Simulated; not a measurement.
Results of a calculation; reference values are marked as such.
Po2+, 82 electrons, occupied as [Hg] 6p2. Level of theory: scalar-relativistic Kohn-Sham, RPBE, spin-polarised, spherical densities, point nucleus; open shells are filled with parallel spins first (spin-orbit coupling, left out, can overturn this in heavy ions) (a radial shooting solver on a logarithmic mesh with Libxc functionals).

Local quantities along the radius. ELF = 1/(1 + alpha^2) is the electron localisation function; alpha = (tau - tau_W)/tau_unif compares the Pauli kinetic energy density with that of the uniform gas (summed over spins). tau is taken from the large components.

```
   r/bohr * ELF (the largest magnitude, 0.999, reaches the edge; | marks zero)
 0.001471 |                                                      *
 0.001712 |                                                      *
 0.001993 |                                                      *
  0.00232 |                                                      *
 0.002701 |                                                      *
 0.003145 |                                                      *
 0.003632 |                                                      *
 0.004228 |                                                      *
 0.004922 |                                                      *
  0.00573 |                                                      *
  0.00667 |                                                     *
 0.007765 |                                                     *
  0.00904 |                                                   *
  0.01052 |                                                 *
  0.01215 |                                            *
  0.01415 |                                    *
  0.01647 |                           *
  0.01918 |                    *
  0.02232 |                 *
  0.02599 |                    *
  0.03026 |                          *
  0.03522 |                                 *
  0.04068 |                                      *
  0.04736 |                                        *
  0.05513 |                                     *
  0.06418 |                              *
  0.07471 |                     *
  0.08698 |                  *
   0.1013 |                       *
   0.1179 |                                *
   0.1361 |                                      *
   0.1585 |                                     *
   0.1845 |                            *
   0.2148 |                 *
   0.2501 |                 *
   0.2911 |                            *
   0.3389 |                                     *
   0.3945 |                                      *
   0.4556 |                                 *
   0.5304 |                       *
   0.6175 |                *
   0.7189 |                     *
   0.8369 |                                *
   0.9743 |                                    *
    1.134 |                                 *
     1.32 |                          *
    1.525 |                     *
    1.775 |                    *
    2.067 |                         *
    2.406 |                               *
    2.801 |                                 *
    3.261 |                             *
    3.796 |                   *
    4.419 |        *
    5.103 |  *
    5.941 *
    6.917 *
```

On this mesh the ELF has minima near r = 0.022, 0.087, 0.21, 0.62, 1.8 bohr, which separate the shells, and maxima near 0.047 (0.74), 0.14 (0.70), 0.39 (0.71), 0.97 (0.67), 2.8 (0.62).

The calculation behind this took 0.42 s of wall time on one thread (processor not recorded).
